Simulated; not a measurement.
Reactions of C₂H₉AlOSi (`[CH3][AlH][O][SiH2]C`).

Computed with an electronic-structure code on PBE0-D4/def2-TZVP structures; ΔE is electronic, products minus reactants. CBS: MP2 limit from def2 TZ/QZ plus the TZ coupled-cluster correction, frozen cores. This one scheme is used for every species. Elements past krypton have def2 core potentials. For Te outer-core shells are correlated without core-valence functions, which leaves a few kJ/mol of doubt a bond. Each species was taken in one conformer, which may not be the lowest.

Order these by ΔE at CCSD(T)/CBS, lowest first. (Estimate.)
A. `[CH3][AlH][O][SiH2]C` + `[SiH3][TeH]` → `[CH3][AlH][Te][SiH3]` + `C[SiH2]O`
B. `[CH3][AlH][O][SiH2]C` + `O[SiH3]` → `C[SiH2]O[SiH3]` + `[CH3][AlH][OH]`
C. `[CH3][AlH][O][SiH2]C` + `C[SiH3]` → `[CH3][AlH][SiH2]C` + `C[SiH2]O`
D. `[CH3][AlH][O][SiH2]C` + `[SiH3]N[SiH3]` → `[CH3][AlH][N]([SiH3])[SiH3]` + `C[SiH2]O`

B (+1.4 kJ/mol), A (+32.4 kJ/mol), D (+56.0 kJ/mol), C (+172.1 kJ/mol).

Largest T1 diagnostic: 0.011, for `[CH3][AlH][OH]`.

Wall times of runs on species here: PBE0-D4/def2-TZVP vibrational analysis (8 runs), 18 s to 6.1 min each. They ran on 2 to 4 threads of Arm Neoverse V2 (where recorded). Some shared hosts; development build.
